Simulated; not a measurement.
Polarisability of the polonium ion Po6+, [Xe] 4f14 5d10, at imaginary frequency. Method: scalar-relativistic Kohn-Sham, LDA (Slater exchange, Perdew-Wang correlation), spin-polarised, spherical densities, finite nucleus; Fermi nuclear charge, rms radius 5.5628 fm; computed with a radial shooting solver on a logarithmic mesh with Libxc functionals. Response by self-consistent Sternheimer equations with the Hartree and adiabatic LDA kernel, the relativistic mass of each level held fixed and spin-orbit coupling left out.

| w (hartree) | alpha1(iw) (bohr^3) | alpha2(iw) (bohr^5) |
|---|---|---|
| 0.00266 | 2.282 | 4.689 |
| 0.0143 | 2.282 | 4.689 |
| 0.0360 | 2.282 | 4.686 |
| 0.0697 | 2.280 | 4.675 |
| 0.118 | 2.276 | 4.650 |
| 0.186 | 2.267 | 4.593 |
| 0.280 | 2.247 | 4.481 |
| 0.413 | 2.208 | 4.278 |
| 0.605 | 2.132 | 3.945 |
| 0.892 | 1.987 | 3.472 |
| 1.35 | 1.728 | 2.887 |
| 2.12 | 1.319 | 2.214 |
| 3.59 | 0.8009 | 1.435 |
| 6.94 | 0.3417 | 0.6445 |
| 17.5 | 0.08905 | 0.1421 |

Static values: alpha1 = 2.282 bohr^3 (0.3382 angstrom^3; uncoupled 3.552), alpha2 = 4.689 bohr^5, alpha3 = 11.73 bohr^7.

Time and hardware: the calculation behind this needed 1.7 s of wall time on one thread (processor not recorded).
